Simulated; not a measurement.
(1) Predict a relaxed structure of trans-[Mn(NH3)2(ox)2]- (C4H6MnN2O8⁻), charge -1, quintet, at PBE-D4/def2-SVP.

## Answers

(1) 
```xyz
21

C    -1.746    0.305   -2.140
C    -2.426   -0.714   -1.153
C     1.742   -0.297    2.142
C     2.425    0.715    1.150
Mn    0.001   -0.002   -0.002
N    -1.063    1.768    1.086
N     1.066   -1.774   -1.086
O    -0.578    0.732   -1.698
O    -2.274    0.643   -3.190
O    -3.514   -1.220   -1.388
O    -1.695   -0.936   -0.076
O     0.580   -0.734    1.696
O     2.265   -0.624    3.199
O     3.513    1.223    1.385
O     1.696    0.932    0.071
H    -0.558    2.148    1.896
H    -1.984    1.445    1.407
H    -1.210    2.530    0.412
H     1.962   -1.437   -1.458
H     0.536   -2.196   -1.858
H     1.264   -2.507   -0.395
```
Point group C2h (tolerance 0.1 Å). The metal has 6 neighbours: N 2.33 Å, N 2.33 Å, O 1.94 Å, O 1.94 Å, O 1.94 Å, O 1.94 Å. This is one stationary point.

The PBE-D4/def2-SVP relaxation behind this (21 atoms in its input) needed 32 s of wall time on one NVIDIA H100 GPU, with 2 threads of AMD EPYC 7R13. The host and GPU were shared with other jobs. The program was a development build.
